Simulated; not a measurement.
Charge is removed step by step from the 3s down level of the copper ion Cu+, starting from [Ne] 3s(up 1, down 1) 3p6 3d10. All-electron calculation, scalar-relativistic Kohn-Sham, PBE, spin-polarised, spherical densities, point nucleus. Program: a radial shooting solver on a logarithmic mesh with Libxc functionals. At the starting occupation the eigenvalue is -123.32 eV. Estimate the energy to remove one whole electron from this level, the eigenvalue at the end, and how far E(n) bends from a straight line.

Answer. Delta-SCF 131.67 eV; final eigenvalue -140.76 eV; the deviation from the straight line is -2.185 eV at 0.5 electron removed, the largest on the grid computed. Slater's transition state (half an electron removed) gives 131.53 eV. Integrating minus the eigenvalue over the occupation (Janak's theorem) gives 131.70 eV. In this scalar-relativistic scheme the density is built from large components alone, so the theorem holds only approximately. The mean slope of the eigenvalue, de/dn, is 17.4 eV per electron.

Time and hardware: 5 timed runs behind this took 0.22 to 0.23 s of wall time each (median 0.22 s), on one thread (processor not recorded).
